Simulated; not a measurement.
Born–Oppenheimer molecular dynamics of C₄H₁₂FGa (18 atoms, charge 0, multiplicity 1). It starts at the highest image of a converged band, a first-order saddle point between two minima.

All numbers below come from RKS PBE/def2-SVP.

* ensemble: NVE (velocity Verlet)
* time step: 0.5 fs
* steps asked: 200
* starting velocities drawn for: 300 K
* seed: 11437

Frames 0.5 fs apart, positions in Å, forces in eV/Å.

Velocities at 85.0 fs (Å/ps):

```
Ga -1.53 1.66 2.00
H -14.52 -1.62 -0.78
C 9.81 3.62 0.20
H -11.17 -9.64 27.00
H 14.72 -18.88 4.27
C -1.29 -1.23 -7.98
H 1.30 -7.45 7.85
H 0.11 -2.98 -9.36
H 21.29 5.27 -4.83
C -0.47 2.23 -4.01
H 10.61 3.64 -6.28
H 5.41 -20.46 -1.59
C -1.46 -4.20 -1.62
H -12.58 14.62 2.17
H 4.47 8.25 -3.58
H 10.30 -4.30 -16.12
F 0.22 -5.45 1.77
H -6.72 16.86 -10.64
```

```xyz
18
Properties=species:S:1:pos:R:3:forces:R:3 time_fs=85.0 energy_less_start_eV=0.190 T=209
Ga 0.066 0.240 -0.316 0.17 -0.63 0.18
H -0.013 0.572 1.245 -0.13 0.05 0.48
C 1.904 0.217 -0.955 0.12 -0.23 -1.28
H 2.074 -0.757 -1.489 -0.10 0.27 0.12
H 1.872 0.969 -1.776 0.21 0.07 -0.12
C 3.010 0.498 0.038 -0.12 0.49 0.14
H 4.021 0.590 -0.433 -0.28 0.17 0.12
H 2.751 1.437 0.616 0.52 -0.65 -0.11
H 3.055 -0.379 0.700 0.18 0.03 0.62
C -1.637 0.027 -1.232 -0.48 -0.42 -0.33
H -2.213 -0.740 -0.649 0.25 0.28 0.11
H -2.149 0.976 -0.990 -0.29 0.29 -0.15
C -1.795 -0.389 -2.711 0.36 -0.34 -0.01
H -2.878 -0.355 -2.960 0.10 -0.24 -0.22
H -1.264 0.199 -3.503 -0.05 0.17 0.50
H -1.403 -1.439 -2.839 -0.42 0.44 -0.01
F 0.129 -1.928 1.166 0.10 0.40 0.02
H 0.166 -1.060 1.582 -0.12 -0.15 -0.07
18
Properties=species:S:1:pos:R:3:forces:R:3 time_fs=85.5 energy_less_start_eV=0.200 T=204
Ga 0.066 0.241 -0.315 0.24 -0.62 0.12
H -0.021 0.572 1.245 -0.12 0.03 0.50
C 1.909 0.219 -0.955 -0.10 -0.42 -1.10
H 2.068 -0.761 -1.475 -0.08 0.22 0.06
H 1.880 0.960 -1.774 0.20 0.24 -0.33
C 3.009 0.498 0.035 0.01 0.49 0.29
H 4.021 0.586 -0.429 -0.21 0.21 0.04
H 2.751 1.435 0.611 0.52 -0.60 -0.07
H 3.066 -0.376 0.698 0.12 0.00 0.63
C -1.638 0.028 -1.234 -0.24 -0.67 -0.42
H -2.208 -0.737 -0.652 0.18 0.18 0.18
H -2.147 0.966 -0.991 -0.45 0.58 -0.10
C -1.796 -0.391 -2.712 0.32 -0.22 -0.16
H -2.884 -0.348 -2.959 0.26 -0.28 -0.21
H -1.261 0.203 -3.504 -0.13 0.09 0.59
H -1.399 -1.441 -2.847 -0.48 0.49 0.02
F 0.129 -1.931 1.167 0.10 0.66 0.13
H 0.162 -1.052 1.576 -0.13 -0.39 -0.18
18
Properties=species:S:1:pos:R:3:forces:R:3 time_fs=86.0 energy_less_start_eV=0.216 T=196
Ga 0.065 0.242 -0.314 0.30 -0.60 0.07
H -0.028 0.571 1.246 -0.12 0.01 0.50
C 1.914 0.221 -0.955 -0.32 -0.60 -0.93
H 2.062 -0.765 -1.462 -0.05 0.15 -0.01
H 1.888 0.951 -1.772 0.19 0.40 -0.52
C 3.008 0.497 0.030 0.14 0.44 0.46
H 4.021 0.583 -0.425 -0.13 0.24 -0.04
H 2.753 1.431 0.606 0.50 -0.50 -0.01
H 3.077 -0.373 0.698 0.05 0.00 0.62
C -1.638 0.029 -1.236 -0.02 -0.87 -0.51
H -2.202 -0.735 -0.655 0.11 0.08 0.25
H -2.146 0.957 -0.992 -0.59 0.84 -0.05
C -1.796 -0.393 -2.713 0.28 -0.08 -0.27
H -2.890 -0.342 -2.959 0.41 -0.32 -0.20
H -1.260 0.208 -3.504 -0.20 0.02 0.65
H -1.395 -1.442 -2.855 -0.51 0.51 0.05
F 0.129 -1.933 1.168 0.11 0.88 0.20
H 0.159 -1.045 1.571 -0.14 -0.58 -0.25
18
Properties=species:S:1:pos:R:3:forces:R:3 time_fs=86.5 energy_less_start_eV=0.232 T=189
Ga 0.064 0.242 -0.313 0.35 -0.57 0.02
H -0.036 0.570 1.249 -0.11 -0.01 0.49
C 1.919 0.223 -0.955 -0.53 -0.73 -0.78
H 2.056 -0.769 -1.448 -0.03 0.08 -0.08
H 1.896 0.943 -1.772 0.18 0.53 -0.69
C 3.007 0.497 0.027 0.28 0.32 0.62
H 4.020 0.581 -0.421 -0.04 0.27 -0.13
H 2.756 1.426 0.601 0.46 -0.37 0.06
H 3.088 -0.371 0.699 -0.01 0.01 0.58
C -1.639 0.030 -1.238 0.17 -1.00 -0.58
H -2.195 -0.732 -0.657 0.03 -0.03 0.32
H -2.146 0.951 -0.994 -0.69 1.04 -0.02
C -1.797 -0.396 -2.714 0.22 0.07 -0.36
H -2.894 -0.336 -2.959 0.53 -0.36 -0.19
H -1.258 0.212 -3.502 -0.24 -0.03 0.68
H -1.393 -1.441 -2.863 -0.53 0.48 0.07
F 0.129 -1.936 1.169 0.11 1.03 0.25
H 0.154 -1.039 1.564 -0.14 -0.72 -0.29
18
Properties=species:S:1:pos:R:3:forces:R:3 time_fs=87.0 energy_less_start_eV=0.244 T=183
Ga 0.063 0.243 -0.312 0.40 -0.54 -0.01
H -0.044 0.570 1.252 -0.10 -0.03 0.46
C 1.923 0.224 -0.956 -0.74 -0.82 -0.66
H 2.050 -0.772 -1.434 0.00 0.00 -0.15
H 1.905 0.937 -1.774 0.16 0.61 -0.81
C 3.007 0.496 0.023 0.43 0.17 0.79
H 4.020 0.579 -0.417 0.05 0.29 -0.21
H 2.760 1.420 0.596 0.42 -0.20 0.15
H 3.099 -0.368 0.702 -0.08 0.05 0.52
C -1.639 0.030 -1.241 0.30 -1.05 -0.63
H -2.189 -0.729 -0.658 -0.04 -0.13 0.39
H -2.147 0.947 -0.995 -0.73 1.13 0.00
C -1.797 -0.398 -2.715 0.15 0.23 -0.40
H -2.897 -0.331 -2.959 0.61 -0.39 -0.18
H -1.257 0.217 -3.498 -0.27 -0.06 0.68
H -1.392 -1.439 -2.871 -0.52 0.42 0.09
F 0.129 -1.938 1.170 0.10 1.12 0.26
H 0.150 -1.035 1.557 -0.14 -0.80 -0.29
18
Properties=species:S:1:pos:R:3:forces:R:3 time_fs=87.5 energy_less_start_eV=0.248 T=181
Ga 0.063 0.244 -0.311 0.44 -0.49 -0.02
H -0.053 0.569 1.257 -0.08 -0.05 0.41
C 1.928 0.225 -0.957 -0.94 -0.86 -0.61
H 2.044 -0.776 -1.421 0.02 -0.07 -0.21
H 1.915 0.931 -1.778 0.15 0.63 -0.86
C 3.006 0.496 0.019 0.60 -0.02 0.95
H 4.019 0.578 -0.414 0.13 0.31 -0.28
H 2.766 1.414 0.592 0.36 -0.02 0.25
H 3.110 -0.365 0.706 -0.14 0.10 0.43
C -1.639 0.031 -1.243 0.36 -0.99 -0.63
H -2.183 -0.727 -0.658 -0.11 -0.22 0.44
H -2.151 0.946 -0.996 -0.72 1.12 -0.02
C -1.798 -0.400 -2.716 0.08 0.40 -0.41
H -2.899 -0.328 -2.960 0.65 -0.41 -0.17
H -1.257 0.221 -3.494 -0.27 -0.08 0.65
H -1.392 -1.436 -2.878 -0.50 0.32 0.10
F 0.129 -1.940 1.171 0.10 1.13 0.25
H 0.145 -1.032 1.549 -0.14 -0.81 -0.27
18
Properties=species:S:1:pos:R:3:forces:R:3 time_fs=88.0 energy_less_start_eV=0.245 T=183
Ga 0.062 0.245 -0.310 0.48 -0.43 -0.03
H -0.062 0.568 1.263 -0.07 -0.08 0.35
C 1.932 0.226 -0.958 -1.13 -0.84 -0.62
H 2.038 -0.779 -1.408 0.05 -0.13 -0.27
H 1.924 0.928 -1.783 0.14 0.59 -0.84
C 3.006 0.496 0.016 0.78 -0.21 1.11
H 4.019 0.577 -0.411 0.20 0.32 -0.34
H 2.772 1.408 0.588 0.30 0.17 0.35
H 3.121 -0.362 0.711 -0.21 0.15 0.34
C -1.639 0.031 -1.246 0.35 -0.86 -0.59
H -2.177 -0.725 -0.657 -0.16 -0.28 0.48
H -2.156 0.947 -0.998 -0.65 1.00 -0.05
C -1.798 -0.402 -2.717 0.02 0.57 -0.38
H -2.900 -0.325 -2.962 0.66 -0.43 -0.18
H -1.258 0.225 -3.487 -0.26 -0.07 0.59
H -1.394 -1.432 -2.886 -0.45 0.20 0.11
F 0.129 -1.942 1.172 0.09 1.08 0.20
H 0.140 -1.032 1.541 -0.13 -0.76 -0.21
18
Properties=species:S:1:pos:R:3:forces:R:3 time_fs=88.5 energy_less_start_eV=0.235 T=187
Ga 0.061 0.245 -0.309 0.51 -0.37 -0.03
H -0.070 0.567 1.270 -0.06 -0.10 0.28
C 1.936 0.227 -0.959 -1.30 -0.78 -0.69
H 2.032 -0.783 -1.396 0.07 -0.18 -0.32
H 1.934 0.926 -1.791 0.13 0.50 -0.76
C 3.006 0.495 0.013 0.97 -0.39 1.25
H 4.020 0.578 -0.410 0.24 0.32 -0.39
H 2.779 1.402 0.585 0.23 0.35 0.43
H 3.131 -0.359 0.717 -0.27 0.20 0.23
C -1.639 0.031 -1.248 0.27 -0.67 -0.50
H -2.171 -0.724 -0.655 -0.20 -0.31 0.49
H -2.163 0.951 -0.999 -0.52 0.79 -0.10
C -1.799 -0.404 -2.718 -0.04 0.73 -0.31
H -2.898 -0.323 -2.964 0.62 -0.43 -0.18
H -1.259 0.229 -3.479 -0.22 -0.04 0.50
H -1.396 -1.428 -2.893 -0.39 0.05 0.10
F 0.130 -1.944 1.173 0.08 0.97 0.13
H 0.134 -1.033 1.532 -0.12 -0.65 -0.13
18
Properties=species:S:1:pos:R:3:forces:R:3 time_fs=89.0 energy_less_start_eV=0.225 T=192
Ga 0.060 0.246 -0.308 0.53 -0.30 -0.03
H -0.080 0.566 1.277 -0.04 -0.12 0.20
C 1.940 0.228 -0.960 -1.46 -0.68 -0.82
H 2.026 -0.787 -1.385 0.08 -0.20 -0.36
H 1.945 0.925 -1.801 0.11 0.36 -0.61
C 3.006 0.495 0.010 1.17 -0.53 1.37
H 4.021 0.579 -0.409 0.26 0.31 -0.42
H 2.786 1.397 0.583 0.17 0.51 0.50
H 3.141 -0.355 0.723 -0.32 0.24 0.13
C -1.639 0.031 -1.251 0.14 -0.45 -0.38
H -2.166 -0.723 -0.652 -0.21 -0.31 0.48
H -2.171 0.957 -1.001 -0.36 0.53 -0.17
C -1.799 -0.406 -2.720 -0.09 0.87 -0.22
H -2.896 -0.322 -2.966 0.54 -0.43 -0.19
H -1.260 0.233 -3.470 -0.17 0.00 0.39
H -1.400 -1.424 -2.899 -0.31 -0.11 0.09
F 0.130 -1.946 1.174 0.07 0.79 0.05
H 0.129 -1.036 1.522 -0.12 -0.48 -0.02
18
Properties=species:S:1:pos:R:3:forces:R:3 time_fs=89.5 energy_less_start_eV=0.217 T=196
Ga 0.060 0.247 -0.307 0.55 -0.23 -0.02
H -0.089 0.564 1.285 -0.03 -0.14 0.11
C 1.944 0.229 -0.961 -1.59 -0.57 -0.99
H 2.021 -0.792 -1.374 0.10 -0.20 -0.39
H 1.955 0.925 -1.812 0.09 0.18 -0.42
C 3.006 0.495 0.007 1.36 -0.61 1.49
H 4.022 0.581 -0.409 0.25 0.29 -0.43
H 2.794 1.393 0.582 0.12 0.63 0.54
H 3.149 -0.350 0.730 -0.37 0.27 0.03
C -1.639 0.030 -1.254 -0.04 -0.23 -0.22
H -2.161 -0.724 -0.648 -0.21 -0.27 0.44
H -2.180 0.963 -1.003 -0.18 0.23 -0.23
C -1.800 -0.407 -2.721 -0.11 0.98 -0.09
H -2.892 -0.323 -2.969 0.43 -0.42 -0.21
H -1.262 0.237 -3.460 -0.10 0.06 0.26
H -1.404 -1.420 -2.906 -0.23 -0.27 0.08
F 0.130 -1.948 1.175 0.07 0.57 -0.05
H 0.122 -1.041 1.513 -0.11 -0.27 0.10
18
Properties=species:S:1:pos:R:3:forces:R:3 time_fs=90.0 energy_less_start_eV=0.215 T=196
Ga 0.059 0.247 -0.306 0.56 -0.16 -0.01
H -0.098 0.562 1.293 -0.01 -0.16 0.02
C 1.947 0.229 -0.962 -1.69 -0.47 -1.17
H 2.015 -0.798 -1.365 0.11 -0.17 -0.40
H 1.966 0.925 -1.824 0.06 0.00 -0.21
C 3.007 0.494 0.005 1.54 -0.62 1.59
H 4.024 0.583 -0.410 0.22 0.27 -0.43
H 2.802 1.391 0.583 0.08 0.69 0.54
H 3.157 -0.345 0.737 -0.41 0.28 -0.06
C -1.639 0.030 -1.257 -0.23 -0.05 -0.04
H -2.157 -0.725 -0.643 -0.18 -0.21 0.37
H -2.189 0.971 -1.006 0.00 -0.06 -0.29
C -1.800 -0.409 -2.722 -0.12 1.06 0.04
H -2.886 -0.324 -2.972 0.28 -0.40 -0.22
H -1.265 0.241 -3.449 -0.02 0.12 0.12
H -1.409 -1.417 -2.912 -0.14 -0.42 0.07
F 0.130 -1.950 1.176 0.07 0.32 -0.16
H 0.116 -1.045 1.504 -0.11 -0.03 0.22
18
Properties=species:S:1:pos:R:3:forces:R:3 time_fs=90.5 energy_less_start_eV=0.221 T=194
Ga 0.059 0.248 -0.305 0.56 -0.09 0.00
H -0.107 0.560 1.301 0.00 -0.18 -0.06
C 1.950 0.230 -0.964 -1.76 -0.38 -1.34
H 2.010 -0.803 -1.356 0.13 -0.13 -0.41
H 1.977 0.925 -1.836 0.04 -0.18 0.00
C 3.007 0.493 0.003 1.71 -0.56 1.69
H 4.027 0.587 -0.412 0.16 0.24 -0.41
H 2.810 1.390 0.584 0.04 0.69 0.50
H 3.164 -0.339 0.743 -0.43 0.27 -0.13
C -1.639 0.030 -1.260 -0.43 0.10 0.15
H -2.153 -0.726 -0.637 -0.15 -0.12 0.28
H -2.199 0.978 -1.009 0.17 -0.32 -0.34
C -1.801 -0.410 -2.724 -0.10 1.09 0.18
H -2.881 -0.326 -2.976 0.11 -0.37 -0.24
H -1.267 0.246 -3.438 0.06 0.19 -0.02
H -1.414 -1.414 -2.918 -0.06 -0.53 0.06
F 0.130 -1.951 1.177 0.07 0.06 -0.26
H 0.109 -1.050 1.496 -0.12 0.22 0.34
```

Of the whole run (100 fs, mean temperature of the second half 193 K): The conserved energy stayed within 0.13 meV per atom of its start (net change 0.066 meV per atom), so the integration is sound. A run of 0.1 ps of so small a system gives no equilibrium averages. The orbitals stay closed-shell, which can raise the energy where a bond breaks towards radicals; this wasn't checked here.

The run took 8 min on 4 threads of Intel(R) Xeon(R) Platinum 8259CL CPU @ 2.50GHz (Skylake/Cascade Lake) (shared host), peak memory 0.29 GiB.
